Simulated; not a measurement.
A set of 12 reactions (group exchange), with CCSD(T)/CBS values in kJ/mol:

| reaction | ΔE |
| --- | --- |
| `C=C(F)CS` + SiH₄ → `C=C(F)C[SiH3]` + H₂S | -49.0 |
| `FCS[SiH3]` + `CO[SiH2]C` → `CO[SiH](C)[SiH3]` + `FCS` | 57.4 |
| `[CH3][Al]([SH])[Cl]` + `CNCCN` → `C[NH][Al]([CH3])[Cl]` + `NCCS` | 11.2 |
| `[CH3][Zn][TeH]` + `N[SiH2][AlH2]` → `N[SiH2][AlH][TeH]` + `[CH3][ZnH]` | 3.7 |
| `[AlH2][BH]C[SeH]` + `C#CF` → `F[BH][AlH2]` + `C#CC[SeH]` | -216.9 |
| `B[Se]CC` + `CC(O)Cl` → `B[Se]C(C)O` + `CCCl` | 10.2 |
| `CO[Si](N)(F)[SiH3]` + `C=C` → `C=C[Si](N)(F)OC` + SiH₄ | -19.5 |
| `[CH3][Sn]([F])([F])[F]` + `C/C(Cl)=C/F` → `[CH3][Sn]([CH3])([F])[F]` + `F/C=C(\F)Cl` | 133.0 |
| `CSB[TeH]` + `C=O` → `O=CB[TeH]` + CH₃SH | 89.3 |
| `ClC[SiH2][TeH]` + `C=CC[SiH3]` → `[SiH3][SiH2][TeH]` + `C=CCCCl` | 17.9 |
| `N[Si](N)(F)Cl` + `FCC(F)F` → `N[Si](N)(F)CF` + `FC(F)Cl` | 162.5 |
| `C/C=C(\F)[SiH3]` + BH₃ → `B/C=C(\F)[SiH3]` + CH₄ | -68.7 |

Program: an electronic-structure code. Geometries: PBE0-D4/def2-TZVP. ΔE: electronic, gas phase. CCSD(T)/CBS is the MP2 limit (def2-TZVPP, def2-QZVPP) plus CCSD(T) − MP2 in def2-TZVPP, frozen cores. This one scheme is used for every species. Double bonds are as drawn, so ΔE can hold a change between cis and trans. DFT in def2-TZVPP. B3LYP here is the variant with VWN-RPA as its local correlation; programs differ in this. Elements past krypton have def2 core potentials. For Se, Sn, Te outer-core shells are correlated without core-valence functions, which leaves a few kJ/mol of doubt a bond. Scalar relativity is left out up to krypton. One conformer a species, not always the lowest. Close contacts that the SMILES don't draw, and that count in the energies: Se···Al 2.75 Å in `[AlH2][BH]C[SeH]`.

(1) Give the mean, mean absolute and largest difference (level minus CCSD(T)/CBS, kJ/mol) for: r2SCAN-D4, B3LYP-D4, ωB97X-V, ωB97M-V, B2PLYP, B3LYP, MP2/def2-TZVPP, CCSD/def2-TZVPP, CCSD(T)/def2-TZVPP, HF/def2-QZVPP, MP2/def2-QZVPP, HF/CBS(def2), MP2/CBS(def2), CCSD/CBS(def2). (Best estimate.)

The largest T1 diagnostic in the set is 0.017, for `O=CB[TeH]` (customary mark 0.02).

CCSD(T)/CBS is a level of theory with its own doubt, and the functionals carry their triple-zeta basis error, so these figures describe this set and don't rank the functionals.

Results:

(1) The program gave:
```tsv
level	mean	mean absolute	largest
r2SCAN-D4	-1.4	4.8	12.4
B3LYP-D4	-2.6	3.4	-7.8
ωB97X-V	-0.3	2.9	6.9
ωB97M-V	-0.5	3.5	-8.3
B2PLYP	-1.7	2.7	-9.4
B3LYP	-3.0	4.3	-8.9
MP2/def2-TZVPP	0.0	4.3	-8.1
CCSD/def2-TZVPP	-1.3	2.7	-6.3
CCSD(T)/def2-TZVPP	-1.6	2.2	-7.4
HF/def2-QZVPP	1.8	9.4	-28.6
MP2/def2-QZVPP	1.0	4.6	8.3
HF/CBS(def2)	1.8	9.4	-28.8
MP2/CBS(def2)	1.6	4.6	9.3
CCSD/CBS(def2)	0.2	1.5	-4.2
```

Wall times of runs on species here (3 to 15 atoms): PBE0-D4/def2-TZVPP single point (47 runs), 0.25 to 14 s each on 2 to 4 threads, plus one NVIDIA H100 GPU for 3 of the runs; B97M-V/def2-TZVPP single point (36 runs), 0.55 to 19 s each on 2 to 4 threads; MP2/def2-QZVPP single point (36 runs), 4.5 to 75 s each on 2 to 4 threads, plus one NVIDIA H100 GPU for 3 of the runs; CCSD(T)/def2-TZVPP single point (45 runs), 0.3 s to 15 min each on 2 to 4 threads, plus one NVIDIA H100 GPU for 4 of the runs. They ran on various AMD EPYC, Arm Neoverse and Intel Xeon processors (where recorded). Some hosts and some GPUs were shared with other jobs. The program was a development build.
